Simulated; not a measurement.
Spin polarisation of the 6p4 shell in At+. Start: [Hg] 6p(up 2, down 2); electrons of 6p are moved from spin down to spin up, other shells keep equal spins. Method: non-relativistic Kohn-Sham, PBEsol, spin-polarised, spherical densities, point nucleus; computed with a radial shooting solver on a logarithmic mesh with Libxc functionals.

[
 {"moment (Bohr magnetons)": "0", "E - E(0) (eV)": "0.000", "e(6p up) (eV)": "-14.484", "e(6p down) (eV)": "-14.484", "6s down minus up (eV)": "0.000"},
 {"moment (Bohr magnetons)": "0.5", "E - E(0) (eV)": "-0.040", "e(6p up) (eV)": "-14.638", "e(6p down) (eV)": "-14.318", "6s down minus up (eV)": "0.310"},
 {"moment (Bohr magnetons)": "1", "E - E(0) (eV)": "-0.160", "e(6p up) (eV)": "-14.780", "e(6p down) (eV)": "-14.137", "6s down minus up (eV)": "0.622"},
 {"moment (Bohr magnetons)": "1.5", "E - E(0) (eV)": "-0.362", "e(6p up) (eV)": "-14.911", "e(6p down) (eV)": "-13.941", "6s down minus up (eV)": "0.937"},
 {"moment (Bohr magnetons)": "2", "E - E(0) (eV)": "-0.646", "e(6p up) (eV)": "-15.031", "e(6p down) (eV)": "-13.727", "6s down minus up (eV)": "1.258"}
]

At moment 2 the spin-polarisation energy is -0.646 eV and the 6p exchange splitting 1.304 eV, that is 0.652 eV per Bohr magneton; E = -I m^2/4 would give I = 0.646 eV.

Cost: 5 timed runs behind this took 0.25 to 0.27 s of wall time each (median 0.25 s), on one thread (processor not recorded).
